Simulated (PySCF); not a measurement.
The vertical singlet excitations below were computed for one of the candidates. Theory: TDDFT PBE0/def2-SVPD, vertical, gas phase, core orbitals frozen in the response (PySCF). Geometries: GFN2-xTB, one conformer each.

| state | λ (nm) | f |
| --- | --- | --- |
| S1 | 249.3 | 0.014 |
| S2 | 242.7 | 0.176 |
| S3 | 219.5 | 0.0005 |
| S4 | 217.6 | 0.0095 |
| S5 | 207.3 | 0.0047 |
| S6 | 207.0 | 0.0005 |
| S7 | 202.5 | 0.071 |
| S8 | 198.8 | 0.025 |

Orbital energies (eV): HOMO-3 -9.09, HOMO-2 -7.72, HOMO-1 -6.18, HOMO -6.04, LUMO -0.22, LUMO+1 0.56, LUMO+2 0.84.

Question: Which structure fits? All have the formula C6H9NSi.
A. `C=C1CN(C2=CC2)[SiH2]1`
B. `c1ccn([C@H]2C[SiH2]2)c1`
C. `N#C[C@]1(C[SiH3])[C@@H]2C[C@@H]21`
D. `C1=C[SiH2]N(C2=CC2)C1`

Answer: B. Its S1 lies at 4.97 eV; the nearest of the others has S1 at 4.40 eV. S1 is HOMO→LUMO (91%), HOMO-1→LUMO (8%). Löwdin shares by element: HOMO carbon 83% or more (atoms not listed hold the other 17%); LUMO silicon 37%, hydrogen 21% or more, carbon 11% or more (atoms not listed hold the other 31%). At the same level the other candidates give, for their lowest levels:
- `N#C[C@]1(C[SiH3])[C@@H]2C[C@@H]21`: 170 nm (f 0.002); 168 nm (f 0.006); 166 nm (f 0.004); 164 nm (f 0.013); 161 nm (f 0.025); T1 6.19 eV; HOMO -8.16, LUMO 0.29 eV
- `C1=C[SiH2]N(C2=CC2)C1`: 282 nm (f 0.018); 255 nm (f 0.001); 238 nm (f 0.004); 211 nm (f 0.234); 207 nm (f 0.011); T1 4.02 eV; HOMO -5.68, LUMO -0.36 eV
- `C=C1CN(C2=CC2)[SiH2]1`: 298 nm (f 0.091); 293 nm (f 0.000); 236 nm (f 0.005); 213 nm (f 0.009); 204 nm (f 0.003); T1 3.53 eV; HOMO -5.66, LUMO -0.70 eV

Conformer computed: `[cH:1]1[cH:2][cH:3][n:4]([C@H:5]2[CH2:6][SiH2:7]2)[cH:8]1`: C3–N4–C5–C6 144°.
Triplets come from the Tamm–Dancoff approximation.

Run times: 4 timed runs behind this (TDDFT PBE0/def2-SVPD; inputs of 17 atoms) took 34 s to 1.7 min of wall time each, on one thread of various Arm Neoverse and Intel Xeon processors. The hosts were shared, so the times are rough.
